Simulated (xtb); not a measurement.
CH3Li, triplet, geometry from GFN2-xTB (such geometries of metal compounds can be far from the true shape) (a higher spin typed on purpose: for a closed-shell molecule this is an excited state).

Here is a job for xtb.
```
$ xtb mol.xyz --gfn 2 --uhf 2 --hess --json

# file mol.xyz
5

Li    -1.23887728    -0.72065170    -1.08817184
C      0.39245825     0.22741334     0.34480302
H      0.73948266    -0.69510978     0.75974111
H     -0.31757013     0.81213558     0.89022386
H      0.93996981     0.68044928    -0.45426758
```

**Question.** What does this run give for the total energy, zero-point energy, partial charges in atom order?

**Answer.** 
```json
{
 "total_energy": "-3.751776 Ha",
 "zero_point_energy": "19.0 kcal/mol",
 "partial_charges_in_atom_order": "Li1 -0.02, C2 -0.12, H3 0.04, H4 0.05, H5 0.05"
}
```
